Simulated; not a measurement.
Reactions of C₂H₉NOSi, SMILES `CO[SiH](C)N`.

Program: an electronic-structure code. Geometries: PBE0-D4/def2-TZVP. ΔE: electronic, gas phase. CBS: MP2 limit from def2 TZ/QZ plus the TZ coupled-cluster correction, frozen cores. This one scheme is used for every species. Functionals use def2-TZVPP. Open shells (•) are unrestricted, without spin–orbit coupling. For Br outer-core shells are correlated without core-valence functions, which leaves a few kJ/mol of doubt a bond. Scalar relativity is left out up to krypton. Each species was taken in one conformer, which may not be the lowest.

```tsv
reaction	CCSD(T)/CBS(def2) (kJ/mol)
`CO[SiH](C)N` + H₂O → `CO[SiH](C)O` + NH₃	-47
`CO[SiH](C)N` + HBr → `C[SiH](N)Br` + CH₃OH	-5
`CO[SiH](C)N` + `O[SiH2]N[SiH3]` → `CN([SiH3])[SiH2]O` + `C[SiH](N)O`	-14
`CO[SiH](C)N` → `[CH3]`• + `CO[SiH]N`•	?
`CO[SiH](C)N` + `NB(F)[SiH2]Cl` → `CNB(F)[SiH2]Cl` + `CO[SiH2]N`	76
`CO[SiH](C)N` → `C[Si](C)(N)O`	-106
`CO[SiH](C)N` + H₂ → `C[SiH2]N` + CH₃OH	?
`CO[SiH](C)N` + H₂S → `CO[SiH](C)S` + NH₃	-8
`CO[SiH](C)N` + HCl → `CO[SiH](C)Cl` + NH₃	?
`CO[SiH](C)N` + CH₃NH₂ → `C[SiH](N)CN` + CH₃OH	118
```

(1) Fill in the missing values. (Best estimate.)

Largest T1 diagnostic: 0.014, for `CO[SiH]N`•.

## Answers

(1) Computed: `CO[SiH](C)N` → `[CH3]`• + `CO[SiH]N`•: +413.2 kJ/mol; `CO[SiH](C)N` + H₂ → `C[SiH2]N` + CH₃OH: +95.8 kJ/mol; `CO[SiH](C)N` + HCl → `CO[SiH](C)Cl` + NH₃: -51.7 kJ/mol.

Wall-clock times of runs on species here (2 to 15 atoms): PBE0-D4/def2-TZVPP single point (24 runs), 0.05 to 13 s each on 2 to 4 threads, plus one NVIDIA H100 GPU for 6 of the runs; PBE0-D4/def2-TZVP relaxation (24 runs), 0.15 s to 1.9 min each on 2 to 4 threads, plus one NVIDIA H100 GPU for 7 of the runs. They ran on various AMD EPYC and Arm Neoverse processors (where recorded). Some hosts and some GPUs were shared, and the program was a development build.
